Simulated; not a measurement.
Input (RI-MP2/def2-QZVPP):
A basis named .json is the Basis Set Exchange file of that set.

Input:
```yaml
crystal:
  periodic: [false, false, false]
  atoms:
    - {symbol: Ti, position_ang: [-0.12265219, -0.38759305, -0.22754978]}
    - {symbol: O, position_ang: [1.07853716, 0.65329998, -0.50244709]}
    - {symbol: O, position_ang: [-0.74124362, 0.41258093, 1.12820897]}
basis:
  gaussian:
    orbitals: def2-QZVPP.json
    fitting: {mean_field: def2-universal-jkfit, correlation: def2-QZVPP-RIFIT.json}
total_charge: 1
magnetization: {spin_polarized: true, initial_magnetization: 1}
correlation: {method: mp2, electrons: outside_noble_gas}
```

End of the output:

```
integrals: 0.19 GiB planned
418 factors; integrals over basis functions are off by at most 1.2e0 eV
591 factors; integrals over basis functions are off by at most 6.1e-1 eV
mean field: 0.60 GiB planned
mean field evaluation 1: about -27134.0040 eV, gradient 7.0e1 eV
mean field evaluation 2: about -27019.0556 eV, gradient 2.3e2 eV
mean field evaluation 4: about -27154.0115 eV, gradient 6.1e0 eV
mean field evaluation 8: about -27154.5734 eV, gradient 1.6e0 eV
mean field evaluation 16: about -27031.1514 eV, gradient 1.1e2 eV
mean field evaluation 32: about -27071.5550 eV, gradient 9.9e1 eV
mean field evaluation 64: about -27150.8169 eV, gradient 6.3e0 eV
mean field evaluation 96: about -27144.6694 eV, gradient 9.2e0 eV
mean field evaluation 128: about -27154.7673 eV, gradient 2.9e-6 eV
mean field evaluation 160: about -27147.7320 eV, gradient 2.3e1 eV
mean field evaluation 192: about -27154.2381 eV, gradient 2.7e0 eV
mean field evaluation 224: about -27152.8011 eV, gradient 8.2e-1 eV
mean field evaluation 256: about -27154.7065 eV, gradient 8.1e-1 eV
mean field evaluation 288: about -27153.8467 eV, gradient 1.4e-5 eV
mean field evaluation 320: about -27153.6803 eV, gradient 2.0e0 eV
mean field evaluation 352: about -27154.7544 eV, gradient 6.9e-1 eV
mean field -27154.76731306 eV, -997.9192925927 hartree, gradient 2.4e-6 eV, S^2 1.374541; 29 other end points of the search recorded, 0 dependent functions left out
11 core orbitals not correlated
reference -27154.76731306 eV, -997.9192925927 hartree; 8, 7 occupied and 188, 189 virtual orbitals, 591 factors
second order -15.12444550 eV of doubles, -0.00000000 eV of singles
Total energy: -27169.89175857 eV, -998.4751057132 hartree
```

The spin state was set by rule; other spins were not relaxed.

The determinant is spin-contaminated: <S^2> is 1.37 against 0.75 for a pure state.
